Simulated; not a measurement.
Correlation energies from several functionals, in hartree. Species: Og [Rn] 5f14 6d10 7s2 7p6; Re2+ [Xe] 4f14 5d5; Be2+ [He]; Si3+ [Ne] 3s1; Ga2+ [Ar] 3d10 4s1. Calculated with a radial shooting solver on a logarithmic mesh with Libxc functionals: non-relativistic Kohn-Sham, exchange-only PBE, spin-polarised, spherical densities, point nucleus. Every spin shell is full or empty, so the densities are truly spherical. Functionals are evaluated on that one density, not self-consistently.

functional       Og     Re2+       Be2+      Si3+     Ga2+
PW92        -12.883  -7.5855   -0.15001  -0.90798  -2.6608
PZ          -12.904  -7.5851   -0.14928  -0.90495  -2.6560
Wigner      -6.4035  -3.8528   -0.10420  -0.54696  -1.5306
Chachiyo    -12.758  -7.4977   -0.14677  -0.89235  -2.6211
PBEsol      -8.7193  -4.9661  -0.058058  -0.47387  -1.6046
LYP         -6.5790  -3.9363  -0.049265  -0.45508  -1.4180
AM05        -12.232  -7.1440   -0.13069  -0.81933  -2.4541
TPSS        -7.8486  -4.4264  -0.046532  -0.40139  -1.4035
revTPSS     -7.9033  -4.4627  -0.049050  -0.41090  -1.4238

Timing: 5 timed runs behind this took 0.06 to 0.34 s of wall time each (median 0.17 s), on one thread (processor not recorded).
